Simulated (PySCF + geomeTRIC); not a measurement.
The multiplicity is imposed and other spin states were not computed.

Species: [Zn(NH3)4(Cl)2] (charge 0, multiplicity 1).

Q: Give a relaxed geometry from TPSS-D3(BJ)/def2-SVP in PySCF + geomeTRIC.

A: the end point of this relaxation.
Z-matrix (Å, degrees):
```
Zn
N 1 2.1794
H 2 1.0255 1 115.36
H 2 1.0258 3 106.47 1 135.14
H 2 1.0394 3 109.62 4 117.43
N 1 2.1806 2 148.29 3 -116.51
H 6 1.0255 1 115.31 2 116.51
H 6 1.0258 7 106.44 1 -134.68
H 6 1.0391 7 109.67 8 -117.50
N 1 2.1822 2 86.38 3 166.30
H 10 1.0258 1 118.68 2 -39.68
H 10 1.0258 11 106.53 4 166.02
H 10 1.0428 11 108.81 12 117.08
N 1 2.2195 2 86.83 3 -38.10
H 14 1.0256 1 116.56 2 -9.48
H 14 1.0256 15 105.55 3 153.54
H 14 1.0294 15 108.71 16 116.90
Cl 13 2.2656 10 135.62 11 122.48
Cl 1 2.2673 2 105.94 3 51.46
```
